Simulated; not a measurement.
Fm III, configuration [Hg] 5f12 6p5 6d1 (not the ground configuration). Method: scalar-relativistic Kohn-Sham, r2SCAN, spin-polarised, spherical densities, finite nucleus; open shells are filled with parallel spins first (spin-orbit coupling, left out, can overturn this in heavy ions); meta-GGA in the generalised Kohn-Sham scheme; Fermi nuclear charge, rms radius 5.89 fm (estimated from 0.836 A^(1/3) + 0.57 fm); computed with a radial shooting solver on a logarithmic mesh with Libxc functionals.

Normalised radial functions P(r) = r R(r), r in bohr:

```
   r/bohr * 6s up, o 5f up (the largest magnitude, 1.02, reaches the edge; | marks zero, & curves that meet)
 0.002425                             o   *
 0.003313                             o   *
 0.004527                             o   *
 0.006234                             o   *
 0.008516                             o  *
  0.01163                             o*
  0.01602                           * o
  0.02189                         *   o
   0.0299                       *     o
  0.04118                         *   |o
  0.05626                             * o
  0.07686                             |   o *
   0.1058                             |      &
   0.1446                            *|           o
   0.1975                   *         |             o
    0.272                      *      |          o
   0.3717                             o         *
   0.5077              o              |              *
   0.6992   o                     *   |
   0.9553   o*                        |
    1.305  *      o                   |
    1.797              *  o           |
    2.455                       o*    |
    3.354                           o*|
    4.619                            o*
    6.311                             &
    8.621                             &
```

6s up: eigenvalue -79.746 eV, 5 radial nodes at r = 0.0131, 0.0551, 0.142, 0.311, 0.664 bohr, <r> = 1.25 bohr, 90 % of the charge inside 1.78 bohr. 5f up: eigenvalue -23.492 eV, 1 radial node at r = 0.370 bohr, <r> = 1.09 bohr, 90 % of the charge inside 1.75 bohr.

Run time: the run behind this took 0.39 s (wall time) on one thread (processor not recorded).
